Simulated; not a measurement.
All-electron atom: Po IV in [Hg] 7d1 (not the ground configuration). All-electron calculation, Dirac Kohn-Sham, PBE, spin-unpolarised, spherical densities, point nucleus; open shells fill j = l - 1/2 first. Program: a radial shooting solver on a logarithmic mesh with Libxc functionals.

Normalised radial functions P(r) = r R(r) (large component), r in bohr:

r           5p1/2
0.002634   0.0387
0.003657   0.0558
0.005076   0.0811
0.007103   0.1189
0.009861   0.1702
0.01369    0.2352
0.019      0.3045
0.02638    0.3502
0.03662    0.3207
0.05083    0.1557
0.07113   -0.1588
0.09875   -0.4512
0.1371    -0.4144
0.1903     0.1083
0.2642     0.6701
0.3667     0.4811
0.5091    -0.4827
0.7123    -1.2416
0.9889    -1.0898
1.373     -0.5052
1.906     -0.1239
2.645     -0.0141
3.672     -0.0006
5.098     0.0000
7.133     0.0000
9.903     0.0000
13.75     0.0000
19.08      0.0000

5p1/2: eigenvalue -161.53 eV, 3 radial nodes at r = 0.0609, 0.180, 0.439 bohr, <r> = 0.859 bohr, 90 % of the charge inside 1.23 bohr.

Run time: the run behind this needed 0.16 s of wall time on one thread (processor not recorded).
